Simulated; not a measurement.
Nudged elastic band run: CH3Al2F3

input.yaml

```yaml
crystal:
  periodic: [false, false, false]
  atoms:
    - { symbol: F, position_ang: [-1.868111, -0.469327, 0.885359] }
    - { symbol: C, position_ang: [-0.773011, -1.321517, 0.934812] }
    - { symbol: Al, position_ang: [0.686583, -0.460402, -0.107219] }
    - { symbol: F, position_ang: [2.065681, -1.371555, -0.285783] }
    - { symbol: Al, position_ang: [0.529403, 1.89988, -1.161416] }
    - { symbol: F, position_ang: [1.050261, 3.15927, -0.210976] }
    - { symbol: H, position_ang: [-0.525536, -1.487143, 1.987157] }
    - { symbol: H, position_ang: [-1.084661, -2.291042, 0.536214] }
    - { symbol: H, position_ang: [0.007992, 2.295536, -2.595249] }
basis:
  gaussian: { orbitals: def2-SVP }
hamiltonian:
  xc: hf
neb:
  order_check: false
  images: 7
  f_tol: 0.05
  max_iterations: 60
  final_atoms:
    - { symbol: F, position_ang: [-1.73415884, -0.52956189, -0.52861051] }
    - { symbol: C, position_ang: [-0.61255315, -0.09736483, 0.19825347] }
    - { symbol: Al, position_ang: [0.69103932, -1.56309054, 0.3658215] }
    - { symbol: F, position_ang: [0.45733903, -2.96733318, -0.46985622] }
    - { symbol: Al, position_ang: [-0.10703387, 1.65806425, -0.53572188] }
    - { symbol: F, position_ang: [0.91619391, 2.55378731, 0.40857133] }
    - { symbol: H, position_ang: [-0.94711703, 0.11084607, 1.22608774] }
    - { symbol: H, position_ang: [1.98600128, -1.43668022, 1.23847037] }
    - { symbol: H, position_ang: [-0.56110964, 2.22503303, -1.92011679] }
  initial_path:
    images:
      - { positions_ang: [[-1.868111, -0.469327, 0.885359], [-0.773011, -1.321517, 0.934812], [0.686583, -0.460402, -0.107219], [2.065681, -1.371555, -0.285783], [0.529403, 1.89988, -1.161416], [1.050261, 3.15927, -0.210976], [-0.525536, -1.487143, 1.987157], [-1.084661, -2.291042, 0.536214], [0.007992, 2.295536, -2.595249]] }
      - { positions_ang: [[-1.93730172, -0.65395481, 0.85786519], [-0.80057407, -1.26694491, 1.00032656], [0.58364869, -0.50930171, -0.16830783], [1.72813494, -1.50603009, -0.61263369], [0.5575859, 1.85567238, -1.10808142], [0.8011724, 3.12866355, -0.11379397], [-0.58283512, -1.19428622, 1.98502451], [-0.61213732, -2.15650877, 0.65224578], [0.3509073, 2.25639058, -2.50974613]] }
      - { positions_ang: [[-2.00649245, -0.83858262, 0.83037138], [-0.82813714, -1.21237282, 1.06584113], [0.48071438, -0.55820143, -0.22939666], [1.39058888, -1.64050517, -0.93948439], [0.5857688, 1.81146475, -1.05474685], [0.55208381, 3.0980571, -0.01661194], [-0.64013424, -0.90142944, 1.98289203], [-0.13961364, -2.02197553, 0.76827756], [0.69382259, 2.21724516, -2.42424326]] }
      - { positions_ang: [[-2.07568317, -1.02321042, 0.80287757], [-0.85570021, -1.15780073, 1.13135569], [0.37778008, -0.60710114, -0.2904855], [1.05304281, -1.77498026, -1.26633508], [0.6139517, 1.76725713, -1.00141227], [0.30299521, 3.06745066, 0.08057008], [-0.69743335, -0.60857266, 1.98075954], [0.33291005, -1.8874423, 0.88430934], [1.03673789, 2.17809973, -2.33874038]] }
      - { positions_ang: [[-2.1448739, -1.20783823, 0.77538376], [-0.88326328, -1.10322864, 1.19687026], [0.27484577, -0.65600085, -0.35157433], [0.71549675, -1.90945535, -1.59318578], [0.6421346, 1.7230495, -0.94807769], [0.05390662, 3.03684421, 0.17775211], [-0.75473247, -0.31571589, 1.97862705], [0.80543373, -1.75290907, 1.00034113], [1.37965319, 2.13895431, -2.25323751]] }
      - { positions_ang: [[-2.04219513, -1.03826915, 0.44938519], [-0.81558575, -0.85176268, 0.94721606], [0.37889416, -0.88277327, -0.17222537], [0.65095732, -2.17392481, -1.31235339], [0.45484248, 1.70680319, -0.84498874], [0.26947844, 2.91607998, 0.23545691], [-0.80282861, -0.2090754, 1.79049223], [1.10057562, -1.67385186, 1.05987344], [0.89446248, 2.16047399, -2.16995733]] }
      - { positions_ang: [[-1.93951637, -0.86870006, 0.12338663], [-0.74790822, -0.60029673, 0.69756186], [0.48294254, -1.10954569, 0.00712358], [0.58641789, -2.43839426, -1.031521], [0.26755036, 1.69055688, -0.74189979], [0.48505026, 2.79531576, 0.29316172], [-0.85092475, -0.10243491, 1.6023574], [1.3957175, -1.59479464, 1.11940575], [0.40927177, 2.18199367, -2.08667715]] }
      - { positions_ang: [[-1.83683761, -0.69913098, -0.20261194], [-0.68023068, -0.34883078, 0.44790767], [0.58699093, -1.33631812, 0.18647254], [0.52187846, -2.70286372, -0.75068861], [0.08025825, 1.67431056, -0.63881083], [0.70062208, 2.67455153, 0.35086652], [-0.89902089, 0.00420558, 1.41422257], [1.69085939, -1.51573743, 1.17893806], [-0.07591894, 2.20351335, -2.00339697]] }
      - { positions_ang: [[-1.73415884, -0.52956189, -0.52861051], [-0.61255315, -0.09736483, 0.19825347], [0.69103932, -1.56309054, 0.3658215], [0.45733903, -2.96733318, -0.46985622], [-0.10703387, 1.65806425, -0.53572188], [0.91619391, 2.55378731, 0.40857133], [-0.94711703, 0.11084607, 1.22608774], [1.98600128, -1.43668022, 1.23847037], [-0.56110964, 2.22503303, -1.92011679]] }
```

Command:

```bash
$ dft run input.yaml --threads 2 --pin off --max-ram 3072MiB --backend cpu --events-out ev --progress --plain --runs-dir out
```

Output, in part (warnings, iteration lines, the closing report on the highest movable image, with atoms numbered from 0):

```
NEB end point (image 0): max|allowed force component| = 5.672e-3 eV/Å (the criterion of neb.relax_end_points is 1.000e-2)
NEB end point (image 8): max|allowed force component| = 3.025e-2 eV/Å (the criterion of neb.relax_end_points is 1.000e-2)
NEB iter   1: max|band force component| = 1.712e1 eV/Å  barrier→ = 6.8667 eV  barrier← = 6.6853 eV  Δτ_max = 0.2000 Å  (358 SCF iters)
NEB iter   2: max|band force component| = 6.132e0 eV/Å  barrier→ = 3.5128 eV  barrier← = 3.3314 eV  Δτ_max = 0.2000 Å  (266 SCF iters)
NEB iter   3: max|band force component| = 2.531e0 eV/Å  barrier→ = 2.8823 eV  barrier← = 2.7009 eV  Δτ_max = 0.1986 Å  (256 SCF iters)
NEB iter   4: max|band force component| = 1.877e0 eV/Å  barrier→ = 2.6981 eV  barrier← = 2.5167 eV  Δτ_max = 0.1976 Å  (251 SCF iters)
NEB iter   5: max|band force component| = 2.057e0 eV/Å  barrier→ = 2.6979 eV  barrier← = 2.5165 eV  Δτ_max = 0.1000 Å  (254 SCF iters)
NEB iter   6: max|band force component| = 1.752e0 eV/Å  barrier→ = 2.7036 eV  barrier← = 2.5222 eV  Δτ_max = 0.0502 Å  (251 SCF iters)
NEB iter   7: max|band force component| = 1.196e0 eV/Å  barrier→ = 2.5543 eV  barrier← = 2.3729 eV  Δτ_max = 0.0501 Å  (256 SCF iters)
NEB iter   8: max|band force component| = 6.165e-1 eV/Å  barrier→ = 2.4825 eV  barrier← = 2.3011 eV  Δτ_max = 0.0500 Å  (253 SCF iters)
NEB iter   9: max|band force component| = 4.805e-1 eV/Å  barrier→ = 2.4321 eV  barrier← = 2.2507 eV  CI = image 4  Δτ_max = 0.0988 Å  (257 SCF iters)
NEB iter  10: max|band force component| = 5.085e-1 eV/Å  barrier→ = 2.3812 eV  barrier← = 2.1998 eV  CI = image 4  Δτ_max = 0.0998 Å  (257 SCF iters)
NEB iter  11: max|band force component| = 6.315e-1 eV/Å  barrier→ = 2.3940 eV  barrier← = 2.2126 eV  CI = image 5  Δτ_max = 0.0503 Å  (252 SCF iters)
NEB iter  12: max|band force component| = 5.246e-1 eV/Å  barrier→ = 2.3718 eV  barrier← = 2.1904 eV  CI = image 5  Δτ_max = 0.0504 Å  (254 SCF iters)
NEB iter  13: max|band force component| = 2.494e-1 eV/Å  barrier→ = 2.3640 eV  barrier← = 2.1826 eV  CI = image 5  Δτ_max = 0.1000 Å  (255 SCF iters)
NEB iter  14: max|band force component| = 5.424e-1 eV/Å  barrier→ = 2.3763 eV  barrier← = 2.1949 eV  CI = image 5  Δτ_max = 0.0499 Å  (252 SCF iters)
NEB iter  15: max|band force component| = 5.538e-1 eV/Å  barrier→ = 2.3814 eV  barrier← = 2.2001 eV  CI = image 5  Δτ_max = 0.0499 Å  (257 SCF iters)
NEB iter  16: max|band force component| = 5.375e-1 eV/Å  barrier→ = 2.3851 eV  barrier← = 2.2037 eV  CI = image 5  Δτ_max = 0.0997 Å  (256 SCF iters)
NEB iter  17: max|band force component| = 5.099e-1 eV/Å  barrier→ = 2.3898 eV  barrier← = 2.2084 eV  CI = image 5  Δτ_max = 0.1014 Å  (249 SCF iters)
NEB iter  18: max|band force component| = 9.422e-1 eV/Å  barrier→ = 2.3916 eV  barrier← = 2.2102 eV  CI = image 5  Δτ_max = 0.0500 Å  (248 SCF iters)
NEB iter  19: max|band force component| = 3.133e-1 eV/Å  barrier→ = 2.3888 eV  barrier← = 2.2074 eV  CI = image 5  Δτ_max = 0.0997 Å  (256 SCF iters)
NEB iter  20: max|band force component| = 3.379e-1 eV/Å  barrier→ = 2.3931 eV  barrier← = 2.2117 eV  CI = image 5  Δτ_max = 0.0500 Å  (248 SCF iters)
NEB iter  21: max|band force component| = 2.448e-1 eV/Å  barrier→ = 2.3931 eV  barrier← = 2.2117 eV  CI = image 5  Δτ_max = 0.1006 Å  (253 SCF iters)
NEB iter  22: max|band force component| = 2.467e-1 eV/Å  barrier→ = 2.3936 eV  barrier← = 2.2122 eV  CI = image 5  Δτ_max = 0.0500 Å  (251 SCF iters)
NEB iter  23: max|band force component| = 2.339e-1 eV/Å  barrier→ = 2.3936 eV  barrier← = 2.2122 eV  CI = image 5  Δτ_max = 0.0500 Å  (256 SCF iters)
NEB iter  24: max|band force component| = 2.523e-1 eV/Å  barrier→ = 2.3920 eV  barrier← = 2.2106 eV  CI = image 5  Δτ_max = 0.0500 Å  (254 SCF iters)
NEB iter  25: max|band force component| = 1.648e-1 eV/Å  barrier→ = 2.3892 eV  barrier← = 2.2078 eV  CI = image 5  Δτ_max = 0.0588 Å  (254 SCF iters)
NEB iter  26: max|band force component| = 1.223e-1 eV/Å  barrier→ = 2.3871 eV  barrier← = 2.2058 eV  CI = image 5  Δτ_max = 0.0991 Å  (245 SCF iters)
NEB iter  27: max|band force component| = 4.241e-1 eV/Å  barrier→ = 2.3850 eV  barrier← = 2.2036 eV  CI = image 5  Δτ_max = 0.0501 Å  (252 SCF iters)
NEB iter  28: max|band force component| = 1.211e-1 eV/Å  barrier→ = 2.3839 eV  barrier← = 2.2025 eV  CI = image 5  Δτ_max = 0.0595 Å  (256 SCF iters)
NEB iter  29: max|band force component| = 9.065e-2 eV/Å  barrier→ = 2.3837 eV  barrier← = 2.2023 eV  CI = image 5  Δτ_max = 0.0555 Å  (254 SCF iters)
NEB iter  30: max|band force component| = 6.456e-2 eV/Å  barrier→ = 2.3834 eV  barrier← = 2.2020 eV  CI = image 5  Δτ_max = 0.0202 Å  (255 SCF iters)
NEB iter  31: max|band force component| = 7.581e-2 eV/Å  barrier→ = 2.3833 eV  barrier← = 2.2019 eV  CI = image 5  Δτ_max = 0.0101 Å  (254 SCF iters)
NEB iter  32: max|band force component| = 4.705e-2 eV/Å  barrier→ = 2.3833 eV  barrier← = 2.2019 eV  CI = image 5  Δτ_max = 0.0000 Å  (589 SCF iters)
Total energy: -22350.92563230 eV, -821.3813669856 hartree
Atom 0 at    -2.042671    -1.594348     1.135478 Å, force     0.016001     0.010037     0.007084 eV/Å
Atom 1 at    -1.080659    -0.794314     0.992814 Å, force    -0.010562     0.007015    -0.019750 eV/Å
Atom 2 at     0.519291    -0.859499    -0.347769 Å, force     0.006740    -0.011061     0.012570 eV/Å
Atom 3 at     0.201070    -1.999407    -1.532088 Å, force     0.000305     0.004194     0.008701 eV/Å
Atom 4 at     0.789718     1.643155    -0.993165 Å, force    -0.006675    -0.000799     0.007440 eV/Å
Atom 5 at    -0.202221     2.625985    -0.067731 Å, force     0.005486    -0.000207    -0.007275 eV/Å
Atom 6 at    -1.055426    -0.109722     1.848475 Å, force    -0.007010    -0.010637     0.005447 eV/Å
Atom 7 at     1.280008    -1.387831     0.984485 Å, force    -0.002428     0.001406    -0.016772 eV/Å
Atom 8 at     1.679491     2.429680    -2.037599 Å, force    -0.001857     0.000051     0.002555 eV/Å
Dipole moment:    -0.335970     0.038492     0.560602 e Å
```

The forces met the threshold. Neighbouring images differ by up to 2.1 eV, so the band resolves the path poorly. A vibrational analysis at the climbing image gives one clearly imaginary mode, 108i cm⁻¹: a first-order saddle point. The orbitals stay closed-shell, which can raise the energy where a bond breaks towards radicals; this wasn't checked here.

Final band (atoms are numbered from 1 in the order of the input):

| image | path coordinate (Å) | energy (eV) | C2–H8 (Å) | Al3–Al5 (Å) | C2–Al5 (Å) |
| --- | --- | --- | --- | --- | --- |
| 0 | 0.00 | 0.00 | 1.09 | 2.59 | 4.06 |
| 1 | 1.50 | 0.05 | 1.09 | 2.59 | 4.09 |
| 2 | 3.00 | 0.12 | 1.09 | 2.60 | 4.13 |
| 3 | 4.50 | 0.13 | 1.10 | 2.60 | 4.07 |
| 4 | 6.00 | 0.30 | 1.12 | 2.57 | 3.82 |
| 5 | 7.50 | 2.38 | 2.43 | 2.60 | 3.66 |
| 6 | 9.35 | 1.92 | 2.84 | 2.95 | 2.56 |
| 7 | 11.20 | 0.26 | 3.08 | 3.40 | 1.98 |
| 8 | 13.05 | 0.18 | 3.10 | 3.44 | 1.97 |

Run time: 2.9 min on 2 threads of Intel(R) Xeon(R) 6975P-C (Granite Rapids), on a shared host, peak memory 0.24 GiB.
